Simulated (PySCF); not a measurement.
Job file and geometry (Å, from GFN2-xTB) of an NMR shielding run on `InChI=1S/C5H9GeNSi/c6-2-5-8-4-1-3-7/h3,7-8H2,6H3`, GIAO PBE0/pcSseg-1 NMR shielding, non-relativistic, gas phase in PySCF 2.14.0, density-fitted response routines; density fitting, a coarse starting grid and PySCF grid level 2 are the driver's defaults:

```
$ OMP_NUM_THREADS=1 python probes_run.py task.json out

{"job": {"kind": "nmr", "xc": "PBE0", "basis": "pcSseg-1"}, "charge": 0, "multiplicity": 1}
N     -4.160411     0.501801     0.208691
C     -3.218023    -0.608691     0.123766
C     -1.940318    -0.254158    -0.480821
C     -0.924079     0.145801    -0.992656
Si     0.652530     0.689788    -1.785742
C      1.984030     0.580479    -0.498689
C      2.864599     0.507155     0.329670
Ge     4.244804     0.392947     1.617085
H     -3.765152     1.254862     0.763087
H     -4.350674     0.871569    -0.717570
H     -3.045366    -0.984551     1.138632
H     -3.686746    -1.406708    -0.463810
H      0.987017    -0.211163    -2.895706
H      0.521850     2.088348    -2.216379
H      4.255775     1.633995     2.445775
H      4.015072    -0.792208     2.493304
H      5.558094     0.252228     0.921453
```

Question: What does the program print?

Answer: 
```
coarse grid: 67096 points
cycle   1  E = -2616.0130379451  dE =  1.551e-01  |g| = 9.959e-01  |ddm| = 4.247e+00
cycle   2  E = -2615.9791008374  dE =  3.394e-02  |g| = 1.029e+00  |ddm| = 1.487e+00
cycle   3  E = -2616.1147812580  dE = -1.357e-01  |g| = 1.734e-01  |ddm| = 8.465e-01
cycle   4  E = -2616.1179560360  dE = -3.175e-03  |g| = 1.292e-01  |ddm| = 2.084e-01
cycle   5  E = -2616.1220529153  dE = -4.097e-03  |g| = 1.560e-02  |ddm| = 9.821e-02
cycle   6  E = -2616.1221029652  dE = -5.005e-05  |g| = 7.104e-03  |ddm| = 1.942e-02
cycle   7  E = -2616.1221133874  dE = -1.042e-05  |g| = 2.889e-03  |ddm| = 7.361e-03
cycle   8  E = -2616.1221154302  dE = -2.043e-06  |g| = 6.087e-04  |ddm| = 2.781e-03
final grid: 140344 points
cycle   9  E = -2616.1221338711  dE =  1.262e-07  |g| = 9.853e-04  |ddm| = 2.848e-03
cycle  10  E = -2616.1221331904  dE =  6.807e-07  |g| = 1.925e-03  |ddm| = 2.211e-03
cycle  11  E = -2616.1221340982  dE = -9.078e-07  |g| = 2.232e-04  |ddm| = 1.387e-03
cycle  12  E = -2616.1221341099  dE = -1.172e-08  |g| = 2.339e-05  |ddm| = 2.115e-04
cycle  13  E = -2616.1221341100  dE = -8.822e-11  |g| = 1.174e-05  |ddm| = 3.095e-05
converged SCF energy = -2616.1221341100

GIAO shielding tensors (ppm)
atom      isotropic    diamagn.    paramagn.     s11        s22        s33       span
  0 N      222.570     317.941     -95.371    201.297    222.213    244.202     42.906
  1 C      150.154     244.620     -94.466    127.783    152.799    169.878     42.095
  2 C       67.570     276.184    -208.613    -40.675    -28.289    271.674    312.349
  3 C      103.865     261.114    -157.249     25.970     36.630    248.994    223.024
  4 Si     444.130     883.518    -439.388    439.528    442.220    450.641     11.113
  5 C       71.556     263.417    -191.861    -29.584    -24.399    268.650    298.234
  6 C       75.136     275.884    -200.748    -21.209    -18.115    264.731    285.940
  7 Ge    1617.284    2754.153   -1136.870   1587.195   1588.519   1676.137     88.942
  8 H       30.798      33.236      -2.438     24.886     28.859     38.648     13.762
  9 H       30.851      30.951      -0.100     25.071     28.633     38.850     13.778
 10 H       28.064      30.242      -2.178     22.572     28.264     33.356     10.784
 11 H       28.094      27.452       0.643     22.501     28.101     33.682     11.180
 12 H       26.978      29.262      -2.284     23.341     25.679     31.914      8.573
 13 H       26.974      29.226      -2.252     23.423     25.765     31.734      8.311
 14 H       27.798      28.126      -0.328     20.883     23.068     39.442     18.559
 15 H       27.787      28.906      -1.120     20.830     23.169     39.361     18.531
 16 H       27.802      27.082       0.720     20.876     22.950     39.579     18.704
```

Relativistic effects, spin–orbit coupling among them, are left out; they matter for Ge and for the light atoms bonded to it.

Size and cost of the density-fitted run: 212 basis functions, 73 s wall time on 1 thread of an Arm Neoverse N1, shared host; peak memory 0.88 GiB.
